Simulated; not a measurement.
Saddle point of CH$_{9}$BFN, closed shell (CH₅B ([BH2][CH3]) + NH₃ + HF → BNH₄ ([BH2][NH2]) + CH₄ + HF; bonds formed: C2–H7, H5–F8; dative contacts that become bonds: B1–N6; bonds broken: B1–C2, H5–N6, H7–F8), PBE0-D4/def2-TZVP structure:

| atom | x (Å) | y (Å) | z (Å) |
| --- | --- | --- | --- |
| B1 | -0.2237 | -0.8369 | 0.1201 |
| C2 | 0.8842 | 0.3650 | 1.0537 |
| H3 | 0.5019 | -1.6070 | -0.4433 |
| H4 | -0.8161 | -1.2573 | 1.0744 |
| H5 | -0.4309 | 0.6494 | -1.3524 |
| N6 | -1.1561 | -0.1252 | -0.9121 |
| H7 | 0.7469 | 0.5676 | -0.1448 |
| F8 | 0.6735 | 1.3012 | -1.3756 |
| H9 | 0.2103 | 0.9247 | 1.6958 |
| H10 | 1.7652 | 0.9960 | 0.8657 |
| H11 | 1.2820 | -0.5173 | 1.5482 |
| H12 | -1.9724 | 0.3153 | -0.5052 |
| H13 | -1.4648 | -0.7757 | -1.6246 |

Energies are electronic, without zero-point energy. Barriers and step energies count from the start structure reached by relaxing down the imaginary mode; all methods use the PBE0-D4 structures, on which another method's saddle can fall below an end. Computed with an electronic-structure code (basis: def2-TZVPP, with def2-QZVPP for the basis limit); correlated methods freeze the cores. B3LYP uses VWN-RPA correlation. Extrapolation: Hartree–Fock as exp(−7.88 √X), correlation as X^−2.97.

```csv
method,barrier (kcal/mol),step energy (kcal/mol)
SPW92,16.99,2.27
PBE-D4,23.91,-6.17
BLYP-D4,26.31,-11.92
r2SCAN-D4,26.43,-6.89
B97M-V,32.63,-8.07
PBE0-D4,28.50,-5.73
B3LYP-D4,29.63,-11.09
r2SCAN0-D4,29.92,-6.41
BHLYP-D4,34.77,-11.10
CAM-B3LYP-D4,29.80,-9.88
wB97X-V,30.99,-8.03
wB97M-V,?,-7.90
B2PLYP,31.12,-10.98
PBE-QIDH,31.56,-5.85
RPA on PBE,?,-8.91
HF,46.02,-18.65
MP2,?,-7.34
CCSD,36.00,-8.94
CCSD(T),33.62,-7.85
```

Fill in the withheld barriers. (Judge from chemistry; the value comes from the calculation.)

By the calculation: RPA on PBE 33.29; MP2 31.78; wB97M-V 31.11 kcal/mol. Each is the energy of the saddle less that of the start structure, by the same method.

For comparison, the barrier by CCSD(T) at an estimated basis limit (MP2 extrapolated from triple and quadruple zeta, plus CCSD(T) − MP2 in triple zeta) is 32.55 kcal/mol.

T1 diagnostic: at most 0.012.

Labels in which every atom is bracketed show which atoms are joined, not bond orders.

For scale, one of the runs: CCSD(T)/def2-TZVPP, 250 basis functions, launched by `dft run in.yaml --threads 4 --pin off --events-out ev --progress --plain --max-ram 9574MiB`. Time: 2.5 min of wall clock on 4 CPU threads of an Intel Xeon; the host was shared. Peak host memory: 5.7 GiB.
